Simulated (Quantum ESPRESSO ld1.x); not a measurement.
Values are calculated unless marked as measured or tabulated.
Fr LIX, configuration [Ar] 3d10 4s1. Level of theory: non-relativistic Kohn-Sham, LDA (Slater exchange, VWN5 correlation), spin-unpolarised, spherical densities, point nucleus; relativity is left out, which matters for an element this heavy (ld1.x of Quantum ESPRESSO 7.5).

Unscreened Slater integrals over Kohn-Sham orbitals (eV). Empty in this configuration: 4p, 5s.

| integral | value |
|---|---|
| F0(5s,5s) | 44.143 |
| F0(5s,4p) | 52.225 |
| G1(5s,4p) | 5.5354 |
| F0(5s,4s) | 51.980 |
| G0(5s,4s) | 4.1182 |
| F0(5s,3d) | 59.899 |
| G2(5s,3d) | 3.1636 |
| F0(5s,3p) | 58.896 |
| G1(5s,3p) | 3.3544 |
| F0(4p,4p) | 73.178 |
| F2(4p,4p) | 37.957 |
| F0(4p,4s) | 72.471 |
| G1(4p,4s) | 48.282 |
| F0(4p,3d) | 92.711 |
| F2(4p,3d) | 27.156 |
| G1(4p,3d) | 8.7820 |
| G3(4p,3d) | 8.9248 |
| F0(4p,3p) | 90.314 |
| F2(4p,3p) | 29.687 |
| G0(4p,3p) | 7.9370 |
| G2(4p,3p) | 9.6442 |
| F0(4s,4s) | 71.849 |
| F0(4s,3d) | 90.844 |
| G2(4s,3d) | 8.2363 |
| F0(4s,3p) | 88.607 |
| G1(4s,3p) | 9.2956 |
| F0(3d,3d) | 168.59 |
| F2(3d,3d) | 87.153 |
| F4(3d,3d) | 56.372 |
| F0(3d,3p) | 153.72 |
| F2(3d,3p) | 73.413 |
| G1(3d,3p) | 76.176 |
| G3(3d,3p) | 51.478 |
| F0(3p,3p) | 145.00 |
| F2(3p,3p) | 73.171 |

The run behind this took 1.1 s of wall time on one thread (processor not recorded).
